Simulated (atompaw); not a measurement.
## holmium: PAW (atompaw) pseudisation with PBE, non-relativistic reference atom.

The input file (atompaw 4.2.0.5):

```
Ho 67
GGA-PBE loggrid 2001 logderivrange -5 5 251
6 6 5 4 0 0
6 1 0
5 2 0
4 3 11
0 0 0
c
c
c
c
v
v
c
c
c
v
v
c
c
v
v
3
2.95 2.60 2.45 2.20
n
n
y
1.25
n
y
-0.1
n
custom rrkj vanderbiltortho sinc
4 0 ultrasoft
2.05
2.50
2.30
2.95
2.95
2.15
1.10
1.10
PWSCFOUT
UPFDX 0.0125d0 UPFXMIN -7.d0 UPFZMESH 67.d0
END
```

Command:

```bash
atompaw < Ho.input > Ho.log
```

The program printed (summary file):

```
[... start of the log left out ...]
         rc =    2.9513841783729271
        irc =         1515
   rc_shape =    2.6118479151138949
    rc_vloc =    2.4570209659482050
    rc_core =    2.2040843455735168
   Vloc: Non norm-conserving form with l= 4;e=   0.0000E+00
   Projector type: RRKJ pseudization + Vanderbilt ortho.
   Sinc^2 compensation charge shape zeroed at   2.6118E+00

 Number of basis functions     8
 No.   n  nodes  l      Energy         Cp coeff         Occ
  1    5    4    0   -0.3155802E+01 -0.1465465E+02  0.2000000E+01
  2    6    5    0   -0.2588605E+00 -0.1193763E+02  0.2000000E+01
  3    5    3    1   -0.1828962E+01  0.4087316E+00  0.6000000E+01
  4    6    4    1   -0.9765387E-01 -0.5610247E+01  0.0000000E+00
  5    5    2    2   -0.1295119E+00 -0.1363265E+02  0.0000000E+00
  6  999    3    2    0.1250000E+01 -0.8772053E+00  0.0000000E+00
  7    4    0    3   -0.5280985E+00 -0.4115408E+02  0.1100000E+02
  8  999    1    3   -0.1000000E+00 -0.1359038E+03  0.0000000E+00

 Eigenvalues of overlap operator (in the basis of projectors):
    1       -3.80389750E-01
    2       -2.59417664E-01
    3        3.53394410E-01
    4        2.27156569E+00
    5        1.02614720E+01
    6        3.39426720E+01
    7        9.68836385E+01
    8        5.75654371E+03

The overlap operator has at least one negative eigenvalue!
It might be not positive definite...
Program is stopping.
This probably means that your projectors are too similar
or that your PAW basis is incomplete.
Advice: try to change your input parameters (f.i. : reference energies).
```

The run stopped because the overlap operator built from these waves and projectors is not positive definite.

The run took about 0.51 s on one core of a shared server CPU.
